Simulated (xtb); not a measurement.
Species: H4BN, SMILES `BN` (charge 0, multiplicity 1).

Question: Give a relaxed geometry from GFN2-xTB (xtb 6.7.1).

Answer: This is not unique; one that fits is the end point of this relaxation (other conformers can exist; outside a Z-matrix the atoms follow the SMILES, hydrogens last).
Cartesian coordinates (Å) in one orientation:
```xyz
6

B      0.686     0.014    -0.002
N     -0.691    -0.014     0.002
H      1.232     1.026    -0.226
H      1.274    -0.975     0.218
H     -1.234    -0.842     0.185
H     -1.268     0.791    -0.177
```
